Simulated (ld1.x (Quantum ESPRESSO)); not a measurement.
# Pseudopotential generation for thulium (Tm): RRKJ, LDA (PZ), fully relativistic.

ld1.x (Quantum ESPRESSO) 7.5 was run on this input:

```
&input
   title='Tm', zed=69., rel=2, dft='PZ', iswitch=3,
   config='[Xe] 4f13 5d0 6s1.5 6p0.5', rel_dist='average',
   nld=7, rlderiv=3.05, eminld=-6.0, emaxld=5.0, deld=0.02
 /
 &inputp
   pseudotype=2, tm=.false., rho0=0.01, lloc=3,
   nlcc=.false.,
   file_pseudopw='Tm.UPF', file_wfcaegen='ae.wfc', file_wfcncgen='nc.wfc', file_beta='beta', file_chi='chi'
 /
4
5S  1  0   2.00   0.00  2.10  2.10  0.0
5P  2  1   6.00   0.00  1.90  1.90  0.0
5D  3  2   0.00   0.00  2.80  2.80  0.0
4F  4  3  13.00   0.00  0.95  0.95  0.0
 &test
   configts(1)='4f13 5s2 5p6 5d0 6s1.5 6p0.5'
 /
```

Command:

```bash
ld1.x < Tm.in > Tm.out
```

Output (shortened: banner, matrices, multipoles, cross overlaps and the repeated all-electron block are left out):

```
[... start of the log left out ...]
     ------------------- End of pseudopotential generation -------------------

 state nlj           4           3   2.5000000000000000       not converged
 state nlj           4           3   3.5000000000000000       not converged
 state nlj           4           3   2.5000000000000000       not converged
 state nlj           4           3   3.5000000000000000       not converged
 state nlj           5           2   1.5000000000000000       not converged
 state nlj           5           2   2.5000000000000000       not converged
 classical turning point too close to mesh           5           2           2
 classical turning point too close to mesh           5           2          -3
 classical turning point too close to mesh           6           1           1
 classical turning point too close to mesh           6           1          -2
 classical turning point too close to mesh           4           3           3
 classical turning point too close to mesh           4           3          -4
 classical turning point too close to mesh           5           2           2
 classical turning point too close to mesh           5           2          -3
     Computing logarithmic derivative in   3.03334
     Message from routine compute phi:
     negative determinant

      ld=  -0.171131 f2ae  0.099832 faenor  0.546213

       Warning: n=1, l=0 expected 0 nodes, found 1
       Setting wfc to zero for this iteration
       (This warning will only be printed once per wavefunction)

       Warning: n=2, l=1 expected 0 nodes, found 2
       Setting wfc to zero for this iteration
       (This warning will only be printed once per wavefunction)

 %%%%%%%%%%%%%%%%%%%%%%%%%%%%%%%%%%%%%%%%%%%%%%%%%%%%%%%%%%%%%%%%%%%%%%%%%%%%%%
     Error in routine run_pseudo (1):
     Errors in PS-KS equation
 %%%%%%%%%%%%%%%%%%%%%%%%%%%%%%%%%%%%%%%%%%%%%%%%%%%%%%%%%%%%%%%%%%%%%%%%%%%%%%

     stopping ...
```

The run stopped because the pseudo-atom solver did not find the valence states with the expected number of nodes, which is the usual sign of a ghost state.

The run took about 1.5 s on one core of a shared server CPU.
